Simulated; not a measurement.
Basis-set extrapolation for `ClB1[NH][AlH][CH2]O1` (PBE0-D4/def2-TZVP geometry, frozen core, the Gaussian-basis code of the program). Multiplicity 1, RHF reference.

|  | def2-TZVPP | def2-QZVPP |
| --- | --- | --- |
| HF | -895.870459 | -895.899323 |
| MP2 correlation | -0.959797 | -1.035557 |
| CCSD(T) correlation | -1.041820 | not run |

Energies in hartree. Use E(X) = E(∞) + A·exp(−7.88·√X) for Hartree–Fock and E(X) = E(∞) + B·X^(−2.97) for correlation, with X = 3 and 4, and add CCSD(T) minus MP2 of the smaller set to the MP2 limit.

Q: What is the CCSD(T) energy at the basis-set limit?

A: HF limit: -895.899323 + (-0.028864) × 0.13774 = -895.90330. MP2 limit: -1.035557 + (-0.075760) × 0.74074 = -1.09168. Higher-order term: -1.041820 − (-0.959797) = -0.08202. Total: -897.07700 hartree, 432.5 kJ/mol below CCSD(T)/def2-TZVPP.

Wall-clock times of runs on this molecule (10 atoms): PBE0-D4/def2-TZVPP single point, 3.3 s; CCSD(T)/def2-TZVPP single point, 2.9 min. They ran on 4 threads of Arm Neoverse V2. The hosts were shared, and the program was a development build.
